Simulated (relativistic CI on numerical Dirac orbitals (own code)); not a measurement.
**Calculated levels, Lv¹⁰⁸⁺**

Computed by Dirac-Coulomb-Breit CI, orbitals from a KLI potential per configuration, QED by a radiative potential, unscaled Slater integrals (own radial code, finite nucleus).

CI space (outside the closed core 1s2): 2s2 2p4, 2s 2p5, 2p6, 2s2 2p3 3s, 2s2 2p3 3p, 2s2 2p3 3d, 2p5 3s, 2s 2p4 3s, 2p5 3p, 2s2 2p3 4s, 2s2 2p3 4p, 2s2 2p2 3s2, 2p5 3d, 2s 2p4 3p, 2s2 2p3 4d, 2s2 2p3 4f, 2s2 2p2 3s 3p, 2s 2p4 3d, 2s2 2p3 5s, 2s2 2p2 3s 3d, 2s2 2p3 5p, 2s2 2p2 3p2, 2s2 2p3 5d, 2s2 2p3 5f, 2s2 2p3 5g, 2s2 2p2 3p 3d, 2s2 2p2 3d2, 2s 2p3 3s2, 2s 2p4 4s, 2s 2p3 3s 3p, 2s 2p4 4p, 2s 2p4 4d, 2s 2p4 4f, 2s 2p3 3s 3d, 2s 2p3 3p2, 2s 2p3 3p 3d. Levels of other configurations are missing.

```
No.      Configuration  Term  J   E (eV)    %  Landé g  Lifetime (s)
 41        2p3(2P°) 4d   3D°  3  32848.3   49    1.194      1.65e-16
 42        2p3(2P°) 4d   1P°  1  32860.0   31    1.128      2.24e-16
 43        2p3(2P°) 4f    3F  3  32867.2   33    0.953      4.67e-16
 44        2p3(2P°) 4f    3G  4  32870.1   27    0.989      4.66e-16
 45        2p3(2P°) 4f    3F  2  32871.5   44    0.868      4.62e-16
 46        2p3(2P°) 4f    3D  1  32878.2   61    0.531      4.66e-16
 47        2p3(2P°) 4f    3F  4  33009.3   50    1.146      4.81e-16
 48        2p3(2P°) 4f    3G  5  33010.2   53    1.159      5.08e-16
 49        2p3(4S°) 4f    3F  3  33011.2   33    1.124      4.92e-16
 50        2p3(2P°) 4f    1D  2  33018.3   30    1.065      4.90e-16
 51        2p3(4S°) 3s   5S°  2  33377.6   54    1.530      1.57e-15
 52        2p3(2D°) 3s   3D°  3  33385.4  100    1.235      1.26e-15
 53        2p3(4S°) 3s   3S°  1  33401.1   56    1.248      3.27e-16
 54        2p3(2D°) 3s   1D°  2  33408.9   69    0.948      3.50e-16
 55        2p3(2P°) 3s   3P°  1  33519.3   67    1.224      5.85e-16
 56        2p3(2P°) 3s   3P°  0  33519.4  100               7.45e-16
 57        2p3(4S°) 3p    5P  1  33575.5   46    1.583      2.97e-14
 58        2p3(2D°) 3p    3F  2  33576.5   32    1.128      3.09e-14
 59        2p3(2D°) 3p    3F  3  33578.6   44    1.013      3.61e-14
 60        2p3(2P°) 3p    3D  1  33704.9   74    0.557      3.22e-14
 61        2p3(2D°) 3p    3P  2  33719.3   47    1.239      1.14e-14
 62        2p3(2P°) 3p    3P  0  33846.9   65               1.24e-14
 63  2s 2p4(3P)<4P> 3s    5P  3  33972.0   67    1.460      1.09e-15
 64  2s 2p4(3P)<4P> 3s    3P  2  34047.3   56    1.293      3.12e-16
 65  2s 2p4(3P)<4P> 3p   3D°  3  34193.3   41    1.238      1.93e-16
 66  2s 2p4(1S)<2S> 3s    3S  1  34198.8   66    1.897      3.50e-16
 67  2s 2p4(3P)<4P> 3p   5P°  2  34205.1   28    1.493      4.05e-16
 68  2s 2p4(3P)<2P> 3s    1P  1  34218.4   36    0.914      1.77e-16
 69  2s 2p4(3P)<2P> 3s    3P  2  34246.9   60    1.299      3.07e-16
 70  2s 2p4(1S)<2S> 3s    1S  0  34301.9   65               3.61e-16
 71  2s 2p4(1S)<2S> 3p   3P°  1  34412.4   50    1.229      1.61e-16
 72  2s 2p4(3P)<2P> 3p   3P°  1  34420.9   33    1.249      1.31e-16
 73  2s 2p4(3P)<2P> 3p   3D°  2  34421.1   31    0.989      1.76e-16
 74  2s 2p4(1S)<2S> 3p   3P°  0  34424.4   77               6.47e-16
 75        2p3(2P°) 5s   3P°  2  35534.0   50    1.427      1.22e-15
 76        2p3(2P°) 5s   1P°  1  35536.9   33    1.057      9.35e-16
 77        2p3(2P°) 5p    3D  2  35575.1   26    1.094      1.25e-15
 78        2p3(2P°) 5p    3P  1  35576.0   33    1.390      1.26e-15
 79        2p3(2P°) 5p    3D  3  36378.3   52    1.281      5.16e-15
 80        2p3(4S°) 5p    3P  1  36379.1   34    1.282      5.20e-15
 81        2p3(2P°) 5p    3P  2  36387.4   47    1.280      5.06e-15
 82        2p3(2D°) 5p    3P  0  36397.9   67               4.78e-15
 83        2p3(2P°) 5d   3D°  2  36415.6   33    1.010      1.39e-15
 84        2p3(2P°) 5d   3F°  3  36417.1   27    1.017      1.56e-15
 85        2p3(2P°) 5d   3D°  1  36419.2   37    1.017      1.10e-15
 86        2p3(2P°) 5d   3P°  0  36422.8   66               1.77e-15
 87        2p3(2P°) 5d   3F°  4  36575.6   53    1.208      1.40e-15
 88        2p3(4S°) 5d   3D°  2  36579.4   33    1.195      5.88e-16
 89        2p3(2P°) 5d   3D°  3  36583.1   49    1.200      3.36e-16
 90        2p3(2P°) 5d   1P°  1  36588.9   31    1.142      4.40e-16
 91        2p3(2P°) 5f    3F  3  36593.0   33    0.959      8.99e-16
 92        2p3(2P°) 5f    3G  4  36594.5   27    0.994      8.86e-16
 93        2p3(2P°) 5f    3F  2  36595.1   44    0.876      8.84e-16
 94        2p3(2P°) 5f    3D  1  36598.4   61    0.544      8.90e-16
 95        2p3(2P°) 5f    3F  4  36666.6   50    1.151      9.05e-16
 96        2p3(2P°) 5f    3G  5  36666.6   53    1.164      9.73e-16
 97        2p3(4S°) 5f    3F  3  36667.3   33    1.131      9.35e-16
 98        2p3(2P°) 5g   3G°  4  36668.3   33    0.949      1.56e-15
 99        2p3(2P°) 5g   3H°  5  36668.9   27    0.986      1.56e-15
100        2p3(2P°) 5g   3G°  3  36669.3   46    0.875      1.56e-15
101        2p3(2P°) 5f    1D  2  36671.1   30    1.075      9.25e-16
102        2p3(2P°) 5g   3F°  2  36671.1   59    0.692      1.56e-15
103        2p3(2P°) 5g   3G°  5  36710.5   50    1.120      1.61e-15
104        2p3(2P°) 5g   3H°  6  36711.3   53    1.134      1.61e-15
105        2p3(4S°) 5g   3G°  4  36711.3   33    1.095      1.61e-15
106        2p3(2P°) 5g   1F°  3  36713.0   29    1.046      1.62e-15
107        2p3(4S°) 3p    5P  3  37549.3   54    1.315      3.64e-15
108        2p3(4S°) 3p    3P  0  37551.6  100               3.59e-15
109        2p3(4S°) 3p    3P  2  37552.9   41    1.385      3.69e-15
110        2p3(2D°) 3p    3F  4  37554.7  100    1.169      3.78e-15
```

Energies count from the lowest computed level; ° marks odd parity; lifetimes are radiative, by E1, M1, E2, M2 decay to levels of this space only. Percentages are summed over parent terms; the parents shown are those of the largest component, closed shells are left out there, and <> holds an intermediate term.

The mean weight of the leading LS term, summed over parents, in these 70 levels is 49 %, and that of the leading jj configuration (from the same eigenvectors) 100 %, so jj coupling describes them better and the LS labels are nominal.

At this charge energies of transitions that change n are usually good to better than 1 %, and those within a shell (Δn = 0) to a few per cent.

LS names give the leading component of a level, which can be under half, so a name can repeat, a term be missing and a line seem to break the LS rules.

Cost: the run behind this needed 4.4 s (wall time) on one thread (processor not recorded).
